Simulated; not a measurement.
Harmonic frequencies (cm⁻¹) at PBE0-D4/def2-TZVP from the program: 82, 98, 189, 233, 316, 403, 502, 575, 711, 897, 956, 1110, 1126, 1142, 1151, 1191, 1283, 1319, 1348, 1393, 1420, 1449, 1486, 3074, 3082, 3099, 3136.

Each molecule was computed in one conformer, which needn't be the lowest.

Task: Which molecule is it?
A. `FCC(F)C(F)F`
B. `FC(F)CC(F)F`
C. `CC(F)C(F)(F)F`
D. `FCCC(F)(F)F`

Result: A.

Wall-clock times of runs on species here: PBE0-D4/def2-TZVP vibrational analysis (4 runs), 74 s to 3.8 min each. They ran on 4 threads of various AMD EPYC, Arm Neoverse and Intel Xeon processors. Shared hosts; development build.
